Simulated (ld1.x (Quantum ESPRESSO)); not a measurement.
**Pseudopotential generation for Pa (Z = 91): TM, PBE, scalar-relativistic.**

- Element: Pa (Z = 91)
- Generator: ld1.x (Quantum ESPRESSO) 7.5
- Type: norm-conserving Troullier–Martins (Kleinman–Bylander form)
- Functional: PBE
- Relativity: scalar-relativistic
- Frozen core: [Rn]
- Valence charge: 5
- Reference configuration: 5f2 6d1 7s2 7p0
- Partial waves: 7p (bound, empty): rc 4.00 bohr; 6d (bound): rc 2.45 bohr; 5f (bound): rc 1.50 bohr; 7s (bound): rc 3.65 bohr
- Local potential: the s channel
- Core correction: Bessel-smoothed model core inside 0.80 bohr

- Cutoffs needed: 100 Ry and 110 Ry (the cutoffs (Ry, on a coarse ladder) from which the occupation-weighted sum of valence levels, in a spherical-Bessel basis at the reference potential, stays within 10 and 1 mRy of its value at 400 Ry)
- Ghost test: no extra level below or beside the all-electron valence levels (p, d, f, s tested) (spherical-Bessel basis up to 400 Ry, 20 bohr box)
- Configuration tests: 2 of 7 tests not solved or not reliable

Cost: the run behind this needed 1.9 s on one thread (processor not recorded).
